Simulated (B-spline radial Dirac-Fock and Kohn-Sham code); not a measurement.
# Binding energies of Bh³⁷⁺

System: bohrium as Bh³⁷⁺, configuration [Xe] 4f14 5d2 (predicted ground configuration); nuclear rms radius 5.9733 fm (A = 270).

Input of the calculation (task.json; shells as n, l, electrons):

```json
{"items": [{
  "Z": 107,
  "q": 37,
  "cfg": [[1, 0, 2], [2, 0, 2], [2, 1, 6], [3, 0, 2], [3, 1, 6], [3, 2, 10], [4, 0, 2], [4, 1, 6], [4, 2, 10], [4, 3, 14], [5, 0, 2], [5, 1, 6], [5, 2, 2]],
  "A": 270,
  "rrms": 5.9733,
  "do": ["binding"]
}]}
```

Run with: `python xray_run.py task.json out`

Level of theory: relaxed Dirac-Fock hole states (ΔSCF) with Breit and QED corrections and a finite nucleus; a B-spline atomic structure program. Electron correlation is not included. Energies are counted from the vacuum level.

All terms are in eV, carry their sign (relaxation lowers the binding energy) and add up to the binding energy; ⟨r⟩ is the mean radius of the orbital in the initial state.

```csv
subshell,−ε (Koopmans),relaxation,Breit,self-energy,vacuum polarisation,binding energy,⟨r⟩ (bohr)
1s,171475.7,-103.68,-829.26,-655.07,210.11,170097.8,0.011
2s,35288.6,-54.26,-113.11,-120.58,38.57,35039.2,0.044
2p1/2,34258.1,-61.58,-187.79,-22.04,8.05,33994.8,0.035
2p3/2,25860.3,-51.40,-85.84,-11.02,-1.03,25711.0,0.047
3s,10319.3,-25.08,-24.49,-28.17,9.29,10250.8,0.116
3p1/2,9840.1,-27.08,-40.42,-5.93,2.17,9768.8,0.107
3p3/2,7809.5,-21.96,-17.56,-3.18,-0.34,7766.5,0.129
3d3/2,7078.2,-25.99,-16.89,1.49,-0.38,7036.4,0.111
3d5/2,6713.5,-24.44,-11.43,0.63,-0.34,6677.9,0.117
4s,3754.3,-7.07,-6.73,-8.03,2.67,3735.2,0.247
4p1/2,3525.1,-7.42,-10.93,-1.56,0.61,3505.8,0.243
4p3/2,2942.2,-5.35,-4.30,-0.81,-0.12,2931.6,0.282
4d3/2,2586.0,-5.95,-3.76,0.47,-0.13,2576.7,0.274
4d5/2,2485.8,-5.41,-2.32,0.24,-0.12,?,0.284
4f5/2,2023.7,-6.61,-1.10,0.48,-0.10,2016.4,0.263
4f7/2,1994.7,-6.30,-0.42,0.38,-0.09,1988.3,0.268
5s,1734.2,-1.00,-2.25,-2.59,0.87,1729.2,0.473
5p1/2,1624.0,-1.06,-3.46,-0.48,0.20,1619.2,0.479
5p3/2,1435.0,-0.72,-1.37,-0.25,-0.05,1432.6,0.538
5d,1261.7,-0.63,-0.86,0.12,-0.04,1260.3,0.567
```

Task: Which binding energy belongs in the row of 4d5/2?

Result: 2478.2 eV, the sum of the terms in that row (to rounding).

For the deepest level, K (1s), the Breit terms make up -0.488 % of the binding energy, QED -0.262 % and orbital relaxation -0.061 %.

Spin-orbit splittings: 2p 8283.8 eV, 3p 2002.3 eV, 3d 358.5 eV, 4p 574.2 eV, 4d 98.45 eV, 4f 28.11 eV, 5p 186.6 eV.

Going to the tabulated ground configuration of the next ion removes an electron from O4,5 (5d), computed at 1260.3 eV. NIST lists 1280 ± 4 eV as the ionisation energy of this species (theoretical), +19.67 eV from the computed value. Where a p, d or f shell is open in either ion the computed value averages over both j values and all terms, while the table refers to the lowest levels; that difference holds spin-orbit splitting (largest in heavy or highly charged ions), term energies where several electrons share open shells, and correlation, and it can reach 10 % or more.
